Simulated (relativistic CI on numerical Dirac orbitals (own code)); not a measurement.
## Radial parameters of No82+

Computed by Dirac-Coulomb-Breit CI, KLI orbitals optimised for each configuration, model QED (radiative potential, 1s self-energy scaled to tabulated hydrogen-like ionisation energies), unscaled Slater integrals (own radial code, finite nucleus).

Slater integrals F^k, G^k are unscaled and averaged over j, outside the closed core [Ne]; ζ comes from projecting the Hamiltonian with its Breit term on Σ l·s of the shell.

- 3s²3p⁶3d²: F^2(3d,3d) = 908980, F^4(3d,3d) = 587680, ζ(3d) = 1.0866e+06 cm⁻¹; <r>(3d) = 0.1125, <r^2>(3d) = 0.01464 (bohr units).
- 3s²3p⁵3d³: ζ(3p) = 9.1961e+06, F^2(3d,3d) = 908360, F^4(3d,3d) = 587260, F^2(3p,3d) = 788130, G^1(3p,3d) = 832790, G^3(3p,3d) = 555530, ζ(3d) = 1.0814e+06 cm⁻¹; <r>(3p) = 0.1231, <r^2>(3p) = 0.01774, <r>(3d) = 0.1126, <r^2>(3d) = 0.01466 (bohr units).
- 3s3p⁶3d³: F^2(3d,3d) = 908250, F^4(3d,3d) = 587180, G^2(3s,3d) = 690710, ζ(3d) = 1.0853e+06 cm⁻¹; <r>(3s) = 0.1199, <r^2>(3s) = 0.01658, <r>(3d) = 0.1126, <r^2>(3d) = 0.01466 (bohr units).

Give the Racah parameters of the d shell in 3s²3p⁶3d².

B = F²/49 − 5F⁴/441 = 11888 cm⁻¹ and C = 35F⁴/441 = 46641 cm⁻¹.

Averages of the first 10 configurations, taken without configuration mixing, which lowers the lowest level and can move excited configurations by several eV; other configurations of the list can lie among them:

```
Configuration  Parity  States  Average energy above the lowest level (eV)
    3s²3p⁶3d²    even      45                                       413.7
    3s²3p⁵3d³     odd     720                                      1622.4
     3s3p⁶3d³    even     240                                      3143.0
   3s²3p⁶3d4s    even      20                                      4504.2
   3s²3p⁶3d4p     odd      60                                      5093.4
   3s²3p⁶3d4d    even     100                                      5581.7
  3s²3p⁵3d²4s     odd     540                                      5698.7
   3s²3p⁶3d4f     odd     140                                      5828.1
  3s²3p⁵3d²4p    even    1620                                      6288.5
    3s²3p⁶4s²    even       1                                      8652.0
```

Cost: the run behind this took 0.69 s of wall time on one thread of Intel Xeon 6975P-C (Granite Rapids). The host was shared, so the time is rough.
